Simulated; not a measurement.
The same molecule with X = F, Cl, Br. PBE0-D4/def2-TZVP geometries, multiplicity 1.

Scalar relativity is left out up to krypton.

| X | molecule | mean X–C bond length / Å | size of the dipole moment (PBE/def2-TZVPP) / D | HOMO–LUMO gap (B3LYP/def2-TZVPP) / eV | LUMO energy (ωB97M-V/def2-TZVPP) / eV |
| --- | --- | --- | --- | --- | --- |
| F | `BC(F)[SiH3]` | 1.391 | 1.46 | 6.44 | 0.36 |
| Cl | `BC([SiH3])Cl` | 1.790 | 1.44 | 5.79 | 0.12 |

Task: Give the row for X = Br, `BC([SiH3])Br`. (An estimate is asked.)

Result: Computed: 
```tsv
X	molecule	mean X–C bond length / Å	size of the dipole moment (PBE/def2-TZVPP) / D	HOMO–LUMO gap (B3LYP/def2-TZVPP) / eV	LUMO energy (ωB97M-V/def2-TZVPP) / eV
Br	`BC([SiH3])Br`	1.953	1.37	5.43	0.04
```

From F to Br the mean X–C bond length rises at each step, by 0.562 Å in all; the HOMO–LUMO gap (B3LYP/def2-TZVPP) falls at each step, by 1.01 eV in all; the LUMO energy (ωB97M-V/def2-TZVPP) falls at each step, by 0.32 eV in all. Bonds lengthen as the atom grows down the group. Dipoles are sizes alone, and their direction can turn along the series.

B3LYP here is the variant with VWN-RPA as its local correlation; programs differ in this.

Spin–orbit coupling is left out; it splits and shifts lone-pair levels of the heavy atoms by tenths of an eV.

Positive LUMOs are unbound, so they and the gaps depend on the basis.

Wall times of runs on species here (10 atoms): PBE0-D4/def2-TZVPP single point (3 runs), 3.2 to 7.5 s each on 2 to 4 threads; PBE0-D4/def2-TZVP vibrational analysis (2 runs), 2.2 to 4.4 min each on 2 threads. They ran on Arm Neoverse V1 or Intel Xeon Platinum 8259CL. The hosts were shared, and the program was a development build.
